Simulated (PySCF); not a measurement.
Bonds (- single, = double, # triple, : aromatic): B1-C2 1.544 Å, C2-C3 1.524 Å, C3-C4 1.491 Å, C4-C5 1.491 Å, C5-C2 1.525 Å, C5-C3 1.452 Å. B1 carries H6, H7; C2 carries H8; C3 carries H9; C4 carries H10, H11; C5 carries H12. Stereochemistry as in B[C@H]1[C@H]2C[C@@H]12. H11 is cis to C2 on the ring; H10 is trans to C2 on the ring.

Theoretical values (PySCF 2.14): σ from GIAO-PBE0/pcSseg-1, coordinates at the PBE0-D3(BJ)/def2-SVP level. Relativity neglected, one conformer, averaged over atoms made equivalent by symmetry, fast rotation or ring inversion, in vacuum.

References, each an isolated molecule treated in the same way: $^{13}$C and $^{1}$H vs TMS; BF3·OEt2 for $^{11}$B.

```json
{"atoms": "H8", "nucleus": "$^{1}$H", "count": "1", "Hirshfeld charge": "0.04", "δ (ppm)": "?"}
{"atoms": "H11", "nucleus": "$^{1}$H", "count": "1", "Hirshfeld charge": "0.04", "δ (ppm)": "1.78"}
{"atoms": "B1", "nucleus": "$^{11}$B", "count": "1", "Hirshfeld charge": "0.15", "δ (ppm)": "85.8"}
{"atoms": "H10", "nucleus": "$^{1}$H", "count": "1", "Hirshfeld charge": "0.05", "δ (ppm)": "1.45"}
{"atoms": "C3/C5", "nucleus": "$^{13}$C", "count": "2", "Hirshfeld charge": "-0.05", "δ (ppm)": "?"}
{"atoms": "C4", "nucleus": "$^{13}$C", "count": "1", "Hirshfeld charge": "-0.08", "δ (ppm)": "28.5"}
{"atoms": "H6/H7", "nucleus": "$^{1}$H", "count": "2", "Hirshfeld charge": "-0.06", "δ (ppm)": "7.56"}
{"atoms": "H9/H12", "nucleus": "$^{1}$H", "count": "2", "Hirshfeld charge": "0.06", "δ (ppm)": "2.15"}
{"atoms": "C2", "nucleus": "$^{13}$C", "count": "1", "Hirshfeld charge": "-0.10", "δ (ppm)": "?"}
```

Q: Complete the table.

A: 
- C2: 44.1 ppm, three-membered-ring carbon
- C3/C5: 10.1 ppm, three-membered-ring carbon; carbons of three-membered rings are unusually shielded
- H8: 2.11 ppm, hydrogen on a three-membered-ring carbon

Hydrogens on boron are broadened and split by $^{11}$B (spin 3/2, 80 %) and 10B (spin 3). A carbon bonded to boron is broadened by the quadrupolar boron nucleus and is often missing from a measured spectrum. Shifts are as computed. Against solution values, carbons near 30 ppm lie about +2 ppm off and those near 130 ppm about +5 ppm. Of 1211 compounds with measured shifts, 218 miss one by over three times the rms of a fit or turn the order of signals round; such compounds aren't used in these exercises.

The PBE0/pcSseg-1 NMR shielding run behind this (12 atoms in its input) took 12 s of wall time on one thread (processor not recorded).
